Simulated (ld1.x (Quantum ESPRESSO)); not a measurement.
Building the TM potential for Nd (Z = 60) (LDA (PZ), scalar-relativistic).

* Element: Nd
* Generator: ld1.x (Quantum ESPRESSO) 7.5
* Type: norm-conserving Troullier–Martins (Kleinman–Bylander form)
* Functional: LDA (PZ)
* Relativity: scalar-relativistic
* Frozen core: [Kr] 4d10
* Valence charge: 14
* Reference configuration: 4f3 5s2 5p6 5d1 6s2 6p0
* Partial waves: 5s (bound): rc 1.95 bohr; 5p (bound): rc 2.35 bohr; 5d (bound): rc 3.70 bohr; 4f (bound): rc 1.40 bohr
* Local potential: all-electron potential smoothed inside 2.75 bohr (lloc = -1)
* Core correction: Bessel-smoothed model core inside 0.70 bohr

Occupied shells without a wave of their own: 6s. They enter only through the test configuration that unscreens the potential, and ld1.x also counts them in the model core charge.

(1) Does this generation succeed?

Results:

(1) No. ld1.x (Quantum ESPRESSO) 7.5 stopped with "run_pseudo: Errors in PS-KS equation": the pseudo-atom solver did not find the valence states with the expected number of nodes, which is the usual sign of a ghost state. Before that it printed "Warning: n=2, l=0 expected 1 nodes, found 2".

Cost: the calculation behind this lasted 0.98 s of wall time on one thread (processor not recorded).
